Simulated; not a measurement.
Results of a calculation; reference values are marked as such.
Ni, configuration [Ne] 3s2 3p5.5 3d8 4s2 5s0.5 (fractional occupations, a model configuration). Code: a radial shooting solver on a logarithmic mesh with Libxc functionals. Model: scalar-relativistic Kohn-Sham, BP86, spin-polarised, spherical densities, finite nucleus; open shells are filled with parallel spins first; Fermi nuclear charge, rms radius 3.7757 fm.

Unscreened Slater integrals over Kohn-Sham orbitals (cm^-1). They are taken over the spin-up orbitals. Empty in this configuration: 4p.

| integral | value |
|---|---|
| F0(5s,5s) | 22369 |
| F0(5s,4s) | 28453 |
| G0(5s,4s) | 1082.4 |
| F0(5s,3d) | 29651 |
| G2(5s,3d) | 567.39 |
| F0(5s,3p) | 29769 |
| G1(5s,3p) | 344.51 |
| F0(5s,4p) | 27685 |
| G1(5s,4p) | 3217.0 |
| F0(4s,4s) | 77822 |
| F0(4s,3d) | 99284 |
| G2(4s,3d) | 10983 |
| F0(4s,3p) | 101190 |
| G1(4s,3p) | 5589.3 |
| F0(4s,4p) | 64287 |
| G1(4s,4p) | 39207 |
| F0(3d,3d) | 217130 |
| F2(3d,3d) | 99448 |
| F4(3d,3d) | 61689 |
| F0(3d,3p) | 234730 |
| F2(3d,3p) | 110170 |
| G1(3d,3p) | 136110 |
| G3(3d,3p) | 82476 |
| F0(3d,4p) | 74596 |
| F2(3d,4p) | 13529 |
| G1(3d,4p) | 5571.1 |
| G3(3d,4p) | 4481.8 |
| F0(3p,3p) | 257020 |
| F2(3p,3p) | 128390 |
| F0(3p,4p) | 75472 |
| F2(3p,4p) | 10580 |
| G0(3p,4p) | 2375.2 |
| G2(3p,4p) | 2679.1 |
| F0(4p,4p) | 55903 |
| F2(4p,4p) | 28062 |

Derived for the open shells (J is the average intra-shell exchange parameter used in DFT+U). 3p: J = F2/5 = 25680 cm^-1. 3d: Racah B = F2/49 - 5 F4/441 = 1330 cm^-1, C = 35 F4/441 = 4896 cm^-1, C/B = 3.68, F4/F2 = 0.620, J = (F2 + F4)/14 = 11510 cm^-1.

Timing: the run behind this took 0.24 s (wall time) on one thread (processor not recorded).
